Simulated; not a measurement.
# Molecular dynamics of H23NO10

input.yaml

```yaml
crystal:
  lattice:
    - [7.197762, 0.0, 0.0]
    - [0.0, 7.197762, 0.0]
    - [0.0, 0.0, 7.197762]
  atoms:
    - { symbol: O, position: [0.14294279, 0.5554967, 0.41435229] }
    - { symbol: H, position: [0.16456197, 0.67015831, 0.34317115] }
    - { symbol: H, position: [0.00841054, 0.55577005, 0.43683106] }
    - { symbol: O, position: [0.22104228, 0.40286417, 0.80160947] }
    - { symbol: H, position: [0.22431353, 0.47263274, 0.684537] }
    - { symbol: H, position: [0.34270928, 0.41869518, 0.86467772] }
    - { symbol: O, position: [0.60526031, 1.02487665, 0.83486477] }
    - { symbol: H, position: [0.48071712, 0.99925968, 0.78413126] }
    - { symbol: H, position: [0.6000437, 0.98418624, 0.96497854] }
    - { symbol: O, position: [0.75987529, 0.44870345, 0.53679541] }
    - { symbol: H, position: [0.66979993, 0.43254318, 0.43711277] }
    - { symbol: H, position: [0.77888642, 0.32322635, 0.58370938] }
    - { symbol: O, position: [0.22424656, 0.01535988, 0.72754135] }
    - { symbol: H, position: [0.13091511, -0.01454997, 0.6326165] }
    - { symbol: H, position: [0.21420137, 0.1512552, 0.74238856] }
    - { symbol: O, position: [0.53984377, 0.36471581, 1.01972666] }
    - { symbol: H, position: [0.57847398, 0.26000018, 0.93914515] }
    - { symbol: H, position: [0.64411928, 0.45734795, 1.00605465] }
    - { symbol: O, position: [0.58657142, 1.02517123, 0.24050342] }
    - { symbol: H, position: [0.56511752, 1.15446111, 0.20228084] }
    - { symbol: H, position: [0.46117642, 0.96894022, 0.23747359] }
    - { symbol: O, position: [0.90183264, 0.92797099, 0.48332862] }
    - { symbol: H, position: [0.80806015, 0.97399856, 0.39483415] }
    - { symbol: H, position: [0.82520451, 0.87170589, 0.58387678] }
    - { symbol: O, position: [0.22604326, 0.88798521, 0.15574452] }
    - { symbol: H, position: [0.16417262, 1.01001709, 0.17691552] }
    - { symbol: H, position: [0.22661403, 0.87992688, 0.0202313] }
    - { symbol: O, position: [0.08386964, 0.24352254, 0.16496489] }
    - { symbol: H, position: [0.12443886, 0.34283806, 0.24993937] }
    - { symbol: H, position: [0.11229395, 0.29221254, 0.0416244] }
    - { symbol: "N", position: [0.82163923, 0.61372774, 0.93639815] }
    - { symbol: H, position: [0.8298171, 0.74525417, 0.98937984] }
    - { symbol: H, position: [0.95413055, 0.56185319, 0.93678296] }
    - { symbol: H, position: [0.78576366, 0.62681932, 0.79937489] }
basis:
  ecutwfc: 420.0
kpoints:
  mp_grid: { grid: [1, 1, 1] }
hamiltonian:
  xc: pbe
scf:
  occupations: { method: fermi_dirac, width: 0.02 }
  lower_state_search: "off"
md:
  timestep: 0.5
  n_steps: 300
  ensemble: nvt_langevin
  temperature: 1500.0
  initial_velocities: maxwell_boltzmann
  seed: 244844
  friction: 0.02
```

Launched with:

```bash
$ dft run input.yaml --threads 1 --pin off --max-ram 3072MiB --backend cpu --events-out ev --progress --plain --runs-dir out
```

It starts from a partly relaxed structure (largest force component 0.78 eV/Å).

Output, in part (step lines):

```
md step     0: t =     0.00 fs  T =  1455.9 K  F+E_penalty+E_count = -6429.18444656 eV  E_kin = 6.398370 eV  (8 SCF iters)
md step     1: t =     0.50 fs  T =  1358.3 K  F+E_penalty+E_count = -6428.95305657 eV  E_kin = 5.969527 eV  (8 SCF iters)
md step     2: t =     1.00 fs  T =  1223.4 K  F+E_penalty+E_count = -6428.36094479 eV  E_kin = 5.376818 eV  (8 SCF iters)
md step     3: t =     1.50 fs  T =  1019.8 K  F+E_penalty+E_count = -6427.64844576 eV  E_kin = 4.481758 eV  (8 SCF iters)
md step     4: t =     2.00 fs  T =   889.6 K  F+E_penalty+E_count = -6427.08735130 eV  E_kin = 3.909855 eV  (8 SCF iters)
md step     5: t =     2.50 fs  T =   802.3 K  F+E_penalty+E_count = -6426.83268072 eV  E_kin = 3.526044 eV  (6 SCF iters)
md step     6: t =     3.00 fs  T =   813.3 K  F+E_penalty+E_count = -6426.87522018 eV  E_kin = 3.574300 eV  (7 SCF iters)
md step     7: t =     3.50 fs  T =   900.6 K  F+E_penalty+E_count = -6427.04895725 eV  E_kin = 3.958135 eV  (7 SCF iters)
[... lines left out ...]
```

The steps, from the saved trajectory:

```csv
time (fs),T (K),potential energy less start (eV)
0.0,1456,0.000
5.0,898,1.967
10.0,942,2.267
15.0,685,3.915
20.0,1024,3.350
25.0,1018,3.965
30.0,1083,3.711
35.0,974,3.884
40.0,1109,4.609
45.0,1240,4.011
50.0,1180,4.148
55.0,1253,4.594
60.0,1201,5.174
65.0,1073,5.634
70.0,1279,5.259
75.0,1256,5.158
80.0,1121,5.870
85.0,945,5.620
90.0,893,5.771
95.0,920,6.237
100.0,1066,5.966
105.0,1363,5.133
110.0,1662,4.384
115.0,1268,4.998
120.0,1157,4.998
125.0,969,5.868
130.0,1124,5.945
135.0,1183,5.770
140.0,1226,6.130
145.0,1300,6.600
150.0,1490,6.544
```

The run went to its last step. The mean temperature of the second half is 18 % below the set value. A run of 0.15 ps of so small a system gives no equilibrium averages. Limits of this set-up: coarse k mesh.

Mean squared displacements from the first frame to the last, about the centre of mass: O 0.87 Å², H 3.39 Å², N 0.30 Å².

Last frame:

```xyz
34
Lattice="7.1978 0.0000 0.0000 0.0000 7.1978 0.0000 0.0000 0.0000 7.1978" Properties=species:S:1:pos:R:3
O 1.026 3.585 3.109
H 1.861 3.874 2.863
H 1.147 2.818 2.658
O 2.077 1.604 4.875
H 1.523 2.394 5.053
H 1.809 1.337 3.969
O 5.165 7.017 5.661
H 5.480 7.881 5.981
H 4.206 6.847 5.758
O 5.573 3.359 3.736
H 5.942 2.488 3.965
H 4.848 3.567 4.326
O 1.985 -1.221 5.643
H 1.956 -0.202 5.825
H 2.714 -1.286 4.956
O 3.392 3.373 7.727
H 2.506 3.228 7.441
H 3.344 4.433 7.518
O 4.775 7.249 2.762
H 4.436 7.878 3.330
H 5.444 7.730 2.338
O 7.039 6.514 3.571
H 7.217 7.302 4.008
H 6.205 6.640 3.484
O 1.656 5.744 2.327
H 2.485 5.772 2.793
H 0.865 5.913 2.908
O 1.666 1.265 1.512
H 2.542 1.444 1.126
H 1.702 0.253 1.463
N 6.710 3.785 6.669
H 7.005 4.764 6.372
H 5.641 3.548 6.384
H 6.292 4.109 7.723
```

The run took 9.3 min on 1 thread of Arm Neoverse V2 (shared host), peak memory 0.41 GiB.
